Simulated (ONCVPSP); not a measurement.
# What the settings do to the ONCV potential of Np (Z = 93)

Base potential:

```json
{
  "Element": "Np (Z = 93)",
  "Generator": "ONCVPSP 4.0.1",
  "Type": "optimised norm-conserving Vanderbilt (ONCV)",
  "Functional": "PBE",
  "Relativity": "fully relativistic",
  "Frozen core": "[Xe] 4f14 5d10",
  "Valence charge": "15",
  "Reference configuration": "5f5 6s2 6p6 7s2",
  "Partial waves": "6s+7s: rc 2.65 bohr, ncon 4, nbas 7, qcut 4.3 1/bohr, 2 projectors; 6p: rc 2.60 bohr, ncon 5, nbas 10, qcut 4.4 1/bohr, 2 projectors, debl 1.1 Ha; d scattering state at 0.18 Ha: rc 2.60 bohr, ncon 4, nbas 8, qcut 4 1/bohr, 3 projectors, debl 3.5 Ha; 5f: rc 1.80 bohr, ncon 3, nbas 8, qcut 10.1 1/bohr, 2 projectors, debl 1.7 Ha",
  "Local potential": "polynomial inside 1.65 bohr (lpopt 5, dvloc0 0 Ha)",
  "Core correction": "Teter function, fcfact 1.5, rcfact 1.4"
}
```

Open shells are filled in proportion to 2j + 1.

In the d channel the program set the typed energies aside and used 0.050, 3.550, 7.050 Ha (j = l + 1/2; the other j can differ).

All-electron outer shells of the reference configuration (PBE, scalar-relativistic, ld1.x):

| shell | level (eV) | outermost node (bohr) | outermost maximum (bohr) |
| --- | --- | --- | --- |
| 6s | -47.19 | 0.76 | 1.32 |
| 6p | -21.87 | 0.87 | 1.60 |
| 7s | -3.83 | 1.73 | 3.55 |
| 5f | -1.40 | 0.43 | 1.03 |

Cutoffs, loose and tight: the cutoffs (Ha) at which the residual kinetic energy of the hardest occupied pseudo-wave falls to 1 and 0.1 mHa per electron. They do not see the model core or the augmentation charge, which bear on the density cutoff. Test errors are all-electron minus pseudo excitation energies from the reference, over the configurations 5f4 6s2 6p6 6d1 7s2; 5f4 6s2 6p6 6d1 7s1; 5f4 6s2 6p6 6d1 7s0; 5f4 6s1 6p6 6d1 7s2. A dash means not determined; rows that change the core or the reference have their own tests.

A true bound ghost makes a file unfit for plane-wave use even where its test errors are small: the radial tests pick states by their node count and pass the ghost by.

| change | outcome | cutoff, loose | cutoff, tight | bound ghosts | GHOST(+) flags above zero | largest test error (meV) |
| --- | --- | --- | --- | --- | --- | --- |
| base | generated, projector energies reset by the program | 37 Ha | 42 Ha | none | s, p3/2, d5/2, d3/2 | 4 of 4 tests not solved or not reliable |
| local potential polynomial inside 1.65 bohr (lpopt 5, dvloc0 -2 Ha) | generated, projector energies reset by the program | 37 Ha | 42 Ha | s | p3/2, d5/2, p1/2, d3/2 | 4 of 4 tests not solved or not reliable |
| local potential polynomial inside 1.65 bohr (lpopt 5, dvloc0 0.5 Ha) | generated, projector energies reset by the program | 37 Ha | 42 Ha | none | s, p3/2, d5/2, d3/2 | 4 of 4 tests not solved or not reliable |
| local potential polynomial inside 1.65 bohr (lpopt 5, dvloc0 2.5 Ha) | generated, projector energies reset by the program | 37 Ha | 42 Ha | none | s | 4 of 4 tests not solved or not reliable |
| local potential polynomial inside 1.65 bohr (lpopt 5, dvloc0 5 Ha) | generated, projector energies reset by the program | 37 Ha | 42 Ha | none | s | 4 of 4 tests not solved or not reliable |
| local potential polynomial inside 1.65 bohr (lpopt 5, dvloc0 6.5 Ha) | generated, projector energies reset by the program | 37 Ha | 42 Ha | none | s | 4 of 4 tests not solved or not reliable |
| local potential polynomial inside 1.65 bohr (lpopt 5, dvloc0 9 Ha) | generated, projector energies reset by the program | 37 Ha | 42 Ha | none | p3/2 | 4 of 4 tests not solved or not reliable |

Reading the sweep of the dvloc0 (base included, trends over the rows without a ghost): The loose cutoff stays near 37 Ha. Bound ghosts are found at -2 Ha.

Timing: 7 timed runs behind this took 6.7 to 7 s of wall time each (median 6.7 s), on one thread (processor not recorded).
